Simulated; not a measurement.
Several starts with the same atoms were relaxed. GeCl4, drawn as [Cl][Ge]([Cl])([Cl])[Cl]. Multiplicity 1 throughout.

Atoms are numbered as in this geometry, which each start damages in one way:

```xyz
5

Cl    -0.9479    -1.5214    -1.1471
Ge     0.0013    -0.0007    -0.0018
Cl     2.0796    -0.4231     0.1677
Cl    -0.2680     1.8788    -0.9586
Cl    -0.8649     0.0663     1.9398
```
Charge 0, spin multiplicity 1.

Calculation: PBE0/def2-TZVP, restricted.

```json
[
 {"": "A", "start": "every atom displaced at random, sigma 0.10 A", "first stationary point": "minimum", "final structure": "same bonds", "point group": "Td", "ΔE (kcal/mol)": "0.0"},
 {"": "B", "start": "positions of Ge2 and Cl4 exchanged", "first stationary point": "minimum", "final structure": "complex of Cl2Ge + Cl2 (closest contact Ge···Cl 3.0 Å), ClCl.[Cl][Ge][Cl]", "point group": "C1", "ΔE (kcal/mol)": "79.0"},
 {"": "C", "start": "bond Ge2-Cl3 stretched by 0.9 A", "first stationary point": "minimum", "final structure": "same bonds", "point group": "Td", "ΔE (kcal/mol)": "0.0"},
 {"": "D", "start": "every atom displaced at random, sigma 0.40 A", "first stationary point": "minimum", "final structure": "same bonds", "point group": "Td", "ΔE (kcal/mol)": "0.0"},
 {"": "E", "start": "all coordinates scaled by 0.88", "first stationary point": "minimum", "final structure": "same bonds", "point group": "Td", "ΔE (kcal/mol)": "0.0"},
 {"": "F", "start": "every atom displaced at random, sigma 0.20 A", "first stationary point": "minimum", "final structure": "same bonds", "point group": "Td", "ΔE (kcal/mol)": "0.0"},
 {"": "G", "start": "bond Ge2-Cl5 stretched by 0.5 A", "first stationary point": "minimum", "final structure": "same bonds", "point group": "Td", "ΔE (kcal/mol)": "0.0"}
]
```

ΔE is the electronic energy of the final structure above the lowest one found. Bonds are judged by distance (1.2 times the sum of covalent radii, 1.32 for bridging hydrogen, 1.5 where pieces are held stiffly; atoms across a flat four-ring of two O, N, S or halogen bridges, and doubly bridged s-block atoms, are not joined). These are local relaxations, not a global search.
